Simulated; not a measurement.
Program: an electronic-structure code.

The input (input.yaml):

```yaml
crystal:
  periodic: [false, false, false]
  atoms:
    - { symbol: Si, position_ang: [-0.18711, 0.232109, -0.61524] }
    - { symbol: C, position_ang: [-0.054451, -1.459862, 0.204705] }
    - { symbol: H, position_ang: [-1.259691, 1.01472, 0.071453] }
    - { symbol: H, position_ang: [1.119526, 0.941239, -0.458863] }
    - { symbol: "N", position_ang: [-0.564766, 0.254921, -2.3132] }
    - { symbol: H, position_ang: [1.766764, 1.451701, 2.212578] }
    - { symbol: S, position_ang: [0.760903, 1.20713, 3.081924] }
    - { symbol: H, position_ang: [-1.001131, -2.018802, 0.121975] }
    - { symbol: H, position_ang: [0.739668, -2.06796, -0.259324] }
    - { symbol: H, position_ang: [0.181956, -1.338498, 1.274526] }
    - { symbol: H, position_ang: [0.130931, -0.048015, -2.988487] }
    - { symbol: H, position_ang: [-1.495098, -0.007301, -2.625544] }
    - { symbol: H, position_ang: [-0.137505, 1.838619, 2.293399] }
basis:
  gaussian: { orbitals: def2-SVP }
hamiltonian:
  xc: b3lyp
  dispersion: d4
neb:
  order_check: false
  images: 5
  f_tol: 0.05
  max_iterations: 8
  optimiser: lbfgs
  climbing: immediate
  final_atoms:
    - { symbol: Si, position_ang: [-0.48343255, 0.65047614, -0.83369431] }
    - { symbol: C, position_ang: [0.62577461, -1.96964472, 1.71561694] }
    - { symbol: H, position_ang: [-1.65703332, -0.18299959, -0.46657692] }
    - { symbol: H, position_ang: [0.76215029, -0.14259451, -1.0002454] }
    - { symbol: "N", position_ang: [-0.7817035, 1.40180332, -2.36020174] }
    - { symbol: H, position_ang: [0.54840422, -0.89410134, 1.92784715] }
    - { symbol: S, position_ang: [-0.27535146, 1.94136386, 0.91064142] }
    - { symbol: H, position_ang: [-0.13916454, -2.25292181, 0.9783077] }
    - { symbol: H, position_ang: [1.62262166, -2.19533435, 1.31027532] }
    - { symbol: H, position_ang: [0.46872833, -2.54203658, 2.64119788] }
    - { symbol: H, position_ang: [-0.00561152, 1.79496555, -2.88467274] }
    - { symbol: H, position_ang: [-1.62235601, 1.95571642, -2.49971482] }
  initial_path: idpp
```

Launched with:

```bash
$ dft run input.yaml --threads 2 --pin off --max-ram 3072MiB --backend cpu --events-out ev --progress --plain --runs-dir out
```

Problem. What does the program answer?

Solution. The program refused the input.

```
Error: invalid value for `neb.final_atoms`: lists 12 atoms but crystal.atoms has 13 — the final endpoint must contain the same atoms in the same order
```

Timing: the B3LYP-D4/def2-SVP path search behind this (13 atoms in its input) lasted 0.02 s of wall time on 2 threads of Intel Xeon 6975P-C (Granite Rapids). The host was shared, and the program was a development build.
